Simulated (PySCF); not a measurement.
PySCF input (MN15/def2-TZVPD):

```python
from pyscf import gto, scf, dft

mol = gto.M(
    atom='''
    C    -0.39279785    0.73414642    0.86074703
    F    -0.84589899    1.81629201    0.23090234
    Br    0.27968122   -0.62004059   -0.25708204
    H     0.18103539    0.94991419    1.75526835
    ''',
    basis='def2-tzvpd',
    charge=0,
    spin=1,
    verbose=4,
)

mf = dft.UKS(mol, xc='mn15').density_fit(auxbasis='def2-universal-jkfit')
mf.grids.level = 4
mf.conv_tol = 1e-9
mf.max_cycle = 100
mf.max_memory = 1500
mf.kernel()
if not mf.converged:
    mf = mf.newton()
    mf.kernel(mf.make_rdm1())
for _ in range(2):
    mo, _, stable, _ = mf.stability(return_status=True)
    if stable:
        break
    mf.kernel(mf.make_rdm1(mo, mf.mo_occ))
mf.analyze()
```

Output:

```
PySCF version 2.14.0

[INPUT] verbose = 4
[INPUT] num. atoms = 4
[INPUT] num. electrons = 51
[INPUT] charge = 0
[INPUT] spin (= nelec alpha-beta = 2S) = 1
[INPUT] symmetry False subgroup None
[INPUT] Mole.unit = angstrom
[INPUT] Symbol           X                Y                Z      unit          X                Y                Z       unit  Magmom
[INPUT]  1 C     -0.392797850000   0.734146420000   0.860747030000 AA   -0.742280358818   1.387335669130   1.626576149233 Bohr   0.0
[INPUT]  2 F     -0.845898990000   1.816292010000   0.230902340000 AA   -1.598517420146   3.432294461136   0.436342184121 Bohr   0.0
[INPUT]  3 Br     0.279681220000  -0.620040590000  -0.257082040000 AA    0.528520907984  -1.171706901214  -0.485814647144 Bohr   0.0
[INPUT]  4 H      0.181035390000   0.949914190000   1.755268350000 AA    0.342107305954   1.795077660938   3.316976456617 Bohr   0.0

nuclear repulsion = 154.192038503774
number of shells = 51
number of NR pGTOs = 230
number of NR cGTOs = 143
basis = def2-tzvpd
ecp = {}

******** <class 'pyscf.df.df_jk.DFUKS'> ********
method = DFUKS
initial guess = minao
damping factor = 0
level_shift factor = 0
DIIS = <class 'pyscf.scf.diis.CDIIS'>
diis_start_cycle = 1
diis_space = 8
diis_damp = 0
SCF conv_tol = 1e-09
SCF conv_tol_grad = None
SCF max_cycles = 100
direct_scf = False
number electrons alpha = 26  beta = 25
XC library pyscf.dft.libxc version 7.1.2
    S. Lehtola, C. Steigemann, M. J. T. Oliveira, and M. A. L. Marques,  SoftwareX 7, 1–5 (2018)
XC functionals = mn15
    H. S. Yu, X. He, S. L. Li, and D. G. Truhlar,  Chem. Sci. 7, 5032–5051 (2016)
    H. S. Yu, X. He, S. L. Li, and D. G. Truhlar,  Chem. Sci. 7, 5032–5051 (2016)
radial grids:
    Treutler-Ahlrichs [JCP 102, 346 (1995); DOI:10.1063/1.469408] (M4) radial grids

becke partition: Becke, JCP 88, 2547 (1988); DOI:10.1063/1.454033
pruning grids: <function nwchem_prune>
grids dens level: 4
symmetrized grids: False
atomic radii adjust function: <function treutler_atomic_radii_adjust>
small_rho_cutoff = 0
Set gradient conv threshold to 3.16228e-05
tot grids = 103344
******** <class 'pyscf.df.df.DF'> ********
auxbasis = def2-universal-jkfit
init E= -2712.01353856639
  alpha nocc = 26  HOMO = -0.147156701065995  LUMO = -0.00965029062653144
  beta  nocc = 25  HOMO = -0.343049622283238  LUMO = -0.147156701065995

WARN: HOMO -0.147156701065995 >= LUMO -0.147156701065995

[...]
  beta  nocc = 25  HOMO = -0.355218732200999  LUMO = -0.0582463890225924
  HOMO = -0.266914808584  LUMO = -0.0582463890226  gap/eV = 5.67816
Extra cycle  E= -2712.89458598199  delta_E= -2.73e-11  |g|= 5.01e-06  |ddm|= 1.21e-05
converged SCF energy = -2712.89458598199  <S^2> = 0.75454218  2S+1 = 2.004537
uhf_internal: lowest eigs of H = [0.3121186  0.36225457 0.37172967]
<class 'pyscf.df.df_jk.DFUKS'> wavefunction is stable in the internal stability analysis
**** SCF Summaries ****
Total Energy =                       -2712.894585981993714
Nuclear Repulsion Energy =             154.192038503774228
One-electron Energy =                -4078.284205831083000
Two-electron Energy =                 1211.197581345315029
Two-electron Coulomb Energy =         1318.822136487931402
DFT Exchange-Correlation Energy =     -107.624555142616302
HOMO-LUMO gap [eV] =                     5.678156914869110
**** MO energy ****
                             alpha | beta                alpha | beta
MO #1   energy= -480.043865681777  | -480.043752631133  occ= 1 | 1
MO #2   energy= -61.2928976711232  | -61.2924111742713  occ= 1 | 1
MO #3   energy= -55.9447627679535  | -55.944613295223   occ= 1 | 1
MO #4   energy= -55.9392378448236  | -55.9390528521819  occ= 1 | 1
MO #5   energy= -55.9388493456378  | -55.9386684242292  occ= 1 | 1
MO #6   energy= -24.3249405235971  | -24.3219742428216  occ= 1 | 1
MO #7   energy= -10.1937528960553  | -10.1851615467854  occ= 1 | 1
MO #8   energy= -8.31635257080773  | -8.31630859681857  occ= 1 | 1
MO #9   energy= -6.41914809445027  | -6.419199224256    occ= 1 | 1
MO #10  energy= -6.40672003441652  | -6.40627031716064  occ= 1 | 1
MO #11  energy= -6.40561937339793  | -6.40555773646423  occ= 1 | 1
MO #12  energy= -2.71022412626865  | -2.710136116135    occ= 1 | 1
MO #13  energy= -2.70692916568249  | -2.70676827833101  occ= 1 | 1
MO #14  energy= -2.70619505695632  | -2.70617861603792  occ= 1 | 1
MO #15  energy= -2.69629774053587  | -2.69603867862634  occ= 1 | 1
MO #16  energy= -2.6962778151302   | -2.69603049808838  occ= 1 | 1
MO #17  energy= -1.29672364922644  | -1.28996681267316  occ= 1 | 1
MO #18  energy= -0.870010128451661 | -0.858095032958495 occ= 1 | 1
MO #19  energy= -0.718803703058626 | -0.698295585667573 occ= 1 | 1
MO #20  energy= -0.603058019903366 | -0.590322418166258 occ= 1 | 1
MO #21  energy= -0.561943451948536 | -0.547836091225694 occ= 1 | 1
MO #22  energy= -0.553548345685231 | -0.528496826593733 occ= 1 | 1
MO #23  energy= -0.436440099702661 | -0.423577765513123 occ= 1 | 1
MO #24  energy= -0.383681542072646 | -0.362606094928752 occ= 1 | 1
MO #25  energy= -0.356331354117526 | -0.355218732200999 occ= 1 | 1
MO #26  energy= -0.266914808584012 | -0.0582463890225924 occ= 1 | 0
MO #27  energy= 0.0150653801900048 | 0.0232130438551491 occ= 0 | 0
MO #28  energy= 0.051470831968222  | 0.0541933681535216 occ= 0 | 0
MO #29  energy= 0.0727074273335685 | 0.0744122826040882 occ= 0 | 0
MO #30  energy= 0.0751964933628094 | 0.0779305505344938 occ= 0 | 0
MO #31  energy= 0.079480524842723  | 0.0839272927689544 occ= 0 | 0
MO #32  energy= 0.107919577373298  | 0.109444954259802  occ= 0 | 0
MO #33  energy= 0.12007873731389   | 0.122415352224448  occ= 0 | 0
MO #34  energy= 0.138198430061799  | 0.14214835684585   occ= 0 | 0
MO #35  energy= 0.148247904020228  | 0.149649011109411  occ= 0 | 0
MO #36  energy= 0.15042872093318   | 0.16480587888235   occ= 0 | 0
MO #37  energy= 0.178302203954832  | 0.18086839152062   occ= 0 | 0
MO #38  energy= 0.199674017109563  | 0.201047714834946  occ= 0 | 0
MO #39  energy= 0.20038197643199   | 0.210701935107716  occ= 0 | 0
MO #40  energy= 0.221793680673     | 0.227998715321562  occ= 0 | 0
MO #41  energy= 0.237757642502882  | 0.24659278411083   occ= 0 | 0
MO #42  energy= 0.254274220592986  | 0.254785593063202  occ= 0 | 0
MO #43  energy= 0.266769767703689  | 0.272201730315517  occ= 0 | 0
MO #44  energy= 0.273701575410232  | 0.279263865127424  occ= 0 | 0
MO #45  energy= 0.307738940523053  | 0.310492505789338  occ= 0 | 0
MO #46  energy= 0.326870539471021  | 0.332560337925919  occ= 0 | 0
MO #47  energy= 0.334660798349714  | 0.339021728810421  occ= 0 | 0
MO #48  energy= 0.354480218499719  | 0.36499109145327   occ= 0 | 0
MO #49  energy= 0.357733387485129  | 0.37180271383641   occ= 0 | 0
MO #50  energy= 0.383380565970041  | 0.386114061993841  occ= 0 | 0
MO #51  energy= 0.404998021031629  | 0.416438886442191  occ= 0 | 0
MO #52  energy= 0.423410930263252  | 0.42702466505554   occ= 0 | 0
MO #53  energy= 0.425145997096271  | 0.428141202789844  occ= 0 | 0
MO #54  energy= 0.456972444873646  | 0.471222695241382  occ= 0 | 0
MO #55  energy= 0.475594965189171  | 0.481860839374909  occ= 0 | 0
MO #56  energy= 0.483106010430755  | 0.487874607914501  occ= 0 | 0
MO #57  energy= 0.493979465743364  | 0.507452235063543  occ= 0 | 0
MO #58  energy= 0.517467670650028  | 0.520224657643298  occ= 0 | 0
MO #59  energy= 0.520920238861304  | 0.523869304385707  occ= 0 | 0
MO #60  energy= 0.536980010421419  | 0.541595990539278  occ= 0 | 0
MO #61  energy= 0.560209886638351  | 0.567149577920592  occ= 0 | 0
MO #62  energy= 0.60042956794682   | 0.602666379606237  occ= 0 | 0
MO #63  energy= 0.631367941159189  | 0.636301172927605  occ= 0 | 0
MO #64  energy= 0.670541780303897  | 0.674912055154237  occ= 0 | 0
MO #65  energy= 0.706914417408978  | 0.711359771591385  occ= 0 | 0
MO #66  energy= 0.723227336090518  | 0.718673724254621  occ= 0 | 0
MO #67  energy= 0.747896025914145  | 0.749817738547272  occ= 0 | 0
MO #68  energy= 0.762450289357835  | 0.763498170166192  occ= 0 | 0
MO #69  energy= 0.808856249640471  | 0.813048522948217  occ= 0 | 0
MO #70  energy= 0.874408028040101  | 0.895926335993799  occ= 0 | 0
MO #71  energy= 0.934716031315592  | 0.961580051926644  occ= 0 | 0
MO #72  energy= 0.969009688411731  | 0.997817617527785  occ= 0 | 0
MO #73  energy= 1.0328625319455    | 1.04190813987062   occ= 0 | 0
MO #74  energy= 1.0524925468369    | 1.06836377010095   occ= 0 | 0
MO #75  energy= 1.08874170915381   | 1.11275987027427   occ= 0 | 0
MO #76  energy= 1.1384923530888    | 1.14687953556497   occ= 0 | 0
MO #77  energy= 1.19359415422205   | 1.19771998217396   occ= 0 | 0
MO #78  energy= 1.25612082741707   | 1.25836159282312   occ= 0 | 0
MO #79  energy= 1.27885985372056   | 1.28200654697954   occ= 0 | 0
MO #80  energy= 1.43998509778012   | 1.4447432568857    occ= 0 | 0
MO #81  energy= 1.45604207743182   | 1.45385645911707   occ= 0 | 0
MO #82  energy= 1.48022903849624   | 1.48362400162515   occ= 0 | 0
MO #83  energy= 1.48616867286146   | 1.48705499079678   occ= 0 | 0
MO #84  energy= 1.48808737653319   | 1.48939972508816   occ= 0 | 0
MO #85  energy= 1.50832698159778   | 1.51569891911812   occ= 0 | 0
MO #86  energy= 1.51320764100119   | 1.51906819548832   occ= 0 | 0
MO #87  energy= 1.53147525686764   | 1.57014016896393   occ= 0 | 0
MO #88  energy= 1.56619242397862   | 1.60663292193124   occ= 0 | 0
MO #89  energy= 1.61817490616534   | 1.63109609989284   occ= 0 | 0
MO #90  energy= 1.66447512169502   | 1.66758946192676   occ= 0 | 0
MO #91  energy= 1.68809119900092   | 1.69387259356147   occ= 0 | 0
MO #92  energy= 1.70040661647714   | 1.70557658429886   occ= 0 | 0
MO #93  energy= 1.73557576390786   | 1.73938662316316   occ= 0 | 0
MO #94  energy= 1.76251682343864   | 1.76516552939413   occ= 0 | 0
MO #95  energy= 1.81259910846491   | 1.84080762614081   occ= 0 | 0
MO #96  energy= 1.85490710070069   | 1.85896070505851   occ= 0 | 0
MO #97  energy= 1.9123772783457    | 1.92399175705845   occ= 0 | 0
MO #98  energy= 2.05714665220793   | 2.07121726999414   occ= 0 | 0
MO #99  energy= 2.13892813990446   | 2.1265883369308    occ= 0 | 0
MO #100 energy= 2.22183812041478   | 2.24157326035214   occ= 0 | 0
MO #101 energy= 2.25081735035611   | 2.27650294786495   occ= 0 | 0
MO #102 energy= 2.36557582962333   | 2.37399659759367   occ= 0 | 0
MO #103 energy= 2.41787523268914   | 2.43601537495831   occ= 0 | 0
MO #104 energy= 2.43750527450469   | 2.44633144179915   occ= 0 | 0
[...]
```

It need not be the lowest isomer of its formula.
